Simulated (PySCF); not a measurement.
A PySCF script (with the pyscf-properties extension) for the NMR shieldings of `N[SiH2][Se]C1CC1`, C$_{3}$H$_{9}$NSeSi, on a GFN2-xTB geometry:

```python
import basis_set_exchange as bse
import numpy as np
from pyscf import gto, dft
from pyscf.prop import nmr

atoms = """
N     3.463916   -0.105326   -0.219034
Si    1.788750   -0.404358   -0.452735
Se    0.475232    0.692154    1.095777
C    -1.192755   -0.203899    0.653253
C    -2.477772    0.555998    0.715391
C    -1.914430    0.144899   -0.608765
H     3.818527    0.810401   -0.444619
H     3.885574   -0.421787    0.640137
H     1.569345   -1.835213   -0.269793
H     1.447227    0.092589   -1.780812
H    -1.186611   -1.237885    0.976997
H    -3.352933    0.049159    1.095120
H    -2.434900    1.604630    0.972089
H    -2.395202   -0.651973   -1.157459
H    -1.498382    0.918600   -1.237457
"""
names = dict.fromkeys(["N", "Si", "Se", "C", "H"], "pcSseg-1")
basis = {el: gto.basis.parse(bse.get_basis(n, elements=[el], fmt="nwchem")) for el, n in names.items()}
mol = gto.M(atom=atoms, basis=basis, charge=0, verbose=0)
mf = dft.RKS(mol, xc="PBE0")
mf.grids.level = 2
mf.grids.alignment = dft.numint.BLKSIZE   # the property module wants whole blocks of grid points
mf.conv_tol = 1e-9
mf.kernel()

calc = nmr.RKS(mf)   # GIAO
C = mf.mo_coeff
Co = C[:, mf.mo_occ > 0]
resp = mf.gen_response(singlet=True, hermi=2)
def vind(x):   # induced exchange potential for any number of trial vectors
    d = np.einsum("pi,xij,qj->xpq", C, 2 * x.reshape(-1, C.shape[1], Co.shape[1]), Co, optimize=True)
    return np.einsum("xpq,pi,qj->xij", resp(d - d.transpose(0, 2, 1)), C, Co, optimize=True).ravel()
mo1, _ = nmr.rhf.solve_mo1(calc, with_cphf=vind)
sigma = calc.kernel(mo1)
for i, s in enumerate(sigma):   # ppm
    w = np.linalg.eigvalsh((s + s.T) / 2)
    print("%2d %-2s iso %8.1f  s11 %8.1f  s22 %8.1f  s33 %8.1f" % (i, mol.atom_pure_symbol(i), w.mean(), *w))
```

Task: Give the expected output.

Result: 
```
 0 N  iso    253.3  s11    235.3  s22    252.1  s33    272.3
 1 Si iso    371.3  s11    325.7  s22    381.2  s33    406.9
 2 Se iso   1826.3  s11   1365.0  s22   1660.6  s33   2453.2
 3 C  iso    175.6  s11    145.1  s22    158.8  s33    222.8
 4 C  iso    179.8  s11    143.8  s22    178.2  s33    217.3
 5 C  iso    176.1  s11    134.5  s22    177.4  s33    216.5
 6 H  iso     31.1  s11     23.9  s22     27.5  s33     42.0
 7 H  iso     31.2  s11     23.8  s22     27.8  s33     42.0
 8 H  iso     26.1  s11     21.6  s22     25.5  s33     31.4
 9 H  iso     26.1  s11     21.0  s22     26.0  s33     31.3
10 H  iso     30.0  s11     21.0  s22     28.2  s33     40.7
11 H  iso     31.0  s11     24.7  s22     26.3  s33     41.9
12 H  iso     31.2  s11     24.5  s22     29.6  s33     39.6
13 H  iso     30.9  s11     25.3  s22     26.0  s33     41.5
14 H  iso     31.3  s11     25.3  s22     29.6  s33     38.9
```

These numbers come from an equivalent density-fitted implementation of the same equations, which agrees with the script to about 0.01 ppm for H and up to a few tenths of a ppm for heavy atoms, so last digits may differ.

Relativistic effects, spin–orbit coupling among them, are left out; they matter for Se and for the light atoms bonded to it.

Size and cost of the density-fitted run: 178 basis functions, 49 s wall time on 1 thread of an Arm Neoverse N1, shared host; peak memory 0.76 GiB.
